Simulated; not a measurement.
Reactions of H$_{8}$OSi$_{3}$, SMILES `[SiH3]O[SiH2][SiH3]`.

Program: an electronic-structure code. Geometries: PBE0-D4/def2-TZVP. ΔE: electronic, gas phase. CBS: MP2 limit from def2 TZ/QZ plus the TZ coupled-cluster correction, frozen cores. This one scheme is used for every species. Functionals use def2-TZVPP. B3LYP here is the variant with VWN-RPA as its local correlation; programs differ in this. For Ge outer-core shells are correlated without core-valence functions, which leaves a few kJ/mol of doubt a bond. Scalar relativity is left out up to krypton. Each species was taken in one conformer, which may not be the lowest.

| reaction | PBE0-D4 (eV) | B3LYP-D4 (eV) |
| --- | --- | --- |
| `[SiH3]O[SiH2][SiH3]` + `CSS` → `CSS[SiH2][SiH3]` + `O[SiH3]` | 0.28 | 0.41 |
| `[SiH3]O[SiH2][SiH3]` + SiH₄ → `[SiH3][SiH2][SiH3]` + `O[SiH3]` | 0.75 | 0.97 |
| `[SiH3]O[SiH2][SiH3]` + `S[SiH2]S` → `[SiH3]S[SiH2]S` + `[SiH3]O[SiH3]` | -0.63 | -0.67 |
| `[SiH3]O[SiH2][SiH3]` + `NC(N)=O` → `NC(=O)N[SiH3]` + `[SiH3]O[SiH3]` | -0.43 | -0.56 |
| `[SiH3]O[SiH2][SiH3]` + `[SH][GeH3]` → `[SiH3][S][GeH3]` + `O[SiH2][SiH3]` | 0.34 | 0.49 |
| `[SiH3]O[SiH2][SiH3]` + `CC(N)S` → `CC(S)N[SiH3]` + `O[SiH2][SiH3]` | 0.46 | 0.52 |
| `[SiH3]O[SiH2][SiH3]` + `O[Si]1(O)CO1` → `O[Si]1(O[SiH3])CO1` + `O[SiH2][SiH3]` | 0.03 | 0.03 |
| `[SiH3]O[SiH2][SiH3]` + `O[SiH2][NH][GeH2][OH]` → `[OH][GeH2][NH][SiH3]` + `O[SiH2][SiH2]O[SiH3]` | 0.37 | 0.36 |

Task: Give the CCSD(T)/CBS values in the same order. (An estimate is asked.)

Result: Computed: 0.36, 0.93, -0.72, -0.61, 0.43, 0.53, 0.03, 0.37 eV.

Largest T1 diagnostic: 0.014, for `NC(=O)N[SiH3]`.

Wall-clock times of runs on species here (5 to 14 atoms): PBE0-D4/def2-TZVPP single point (21 runs), 0.45 to 6.5 s each on 2 to 4 threads, plus one NVIDIA H100 GPU for 2 of the runs; PBE0-D4/def2-TZVP vibrational analysis (14 runs), 9 s to 4 min each on 2 to 4 threads. They ran on various AMD EPYC, Arm Neoverse and Intel Xeon processors (where recorded). Some hosts and some GPUs were shared, so the times are rough. The program was a development build.
